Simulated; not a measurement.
Reactions of `B[NH][GeH3]`.

Computed with an electronic-structure code on PBE0-D4/def2-TZVP structures; ΔE is electronic, products minus reactants. CCSD(T)/CBS is the MP2 limit (def2-TZVPP, def2-QZVPP) plus CCSD(T) − MP2 in def2-TZVPP, frozen cores. This one scheme is used for every species, atoms too. No spin–orbit coupling; open shells (•) take unrestricted orbitals. Spin–orbit coupling would lower the free atoms: a little for Cl. Elements past krypton have def2 core potentials. Bonds to Ge, Te are less sure, by a few kJ/mol each and by 10 to 20 or more in all where they break to atoms, as the def2 sets lack core-valence functions. Scalar relativity is left out up to krypton. Each species was taken in one conformer, which may not be the lowest.

**Question.** Order these by ΔE at CCSD(T)/CBS, lowest first. (Best estimate.)
A. `B[NH][GeH3]` + H₂Te → `[GeH3][TeH]` + `BN`
B. `B[NH][GeH3]` + `N=C[SiH3]` → `B[SiH2]C=N` + `[NH2][GeH3]`
C. `B[NH][GeH3]` + `C[SiH](O)F` → `BO[SiH](C)F` + `[NH2][GeH3]`
D. `B[NH][GeH3]` + Cl• → `B[N][GeH3]`• + HCl
E. `B[NH][GeH3]` + `NC=O` → `O=C[NH][GeH3]` + `BN`
F. `B[NH][GeH3]` + `O[Si](F)(Cl)Cl` → `F[Si](Cl)(Cl)[O][GeH3]` + `BN`

**Answer.** A (-0.68 eV), F (-0.47 eV), E (-0.18 eV), C (+0.12 eV), D (+0.30 eV), B (+1.75 eV).

Largest T1 diagnostic: 0.022, for `B[N][GeH3]`•.

Wall times of runs on species here: PBE0-D4/def2-TZVP vibrational analysis (14 runs), 1.5 s to 2.8 min each. They ran on 2 to 4 threads of various AMD EPYC and Arm Neoverse processors (where recorded), plus one NVIDIA H100 GPU for one of the runs. Some shared hosts and GPUs; development build.
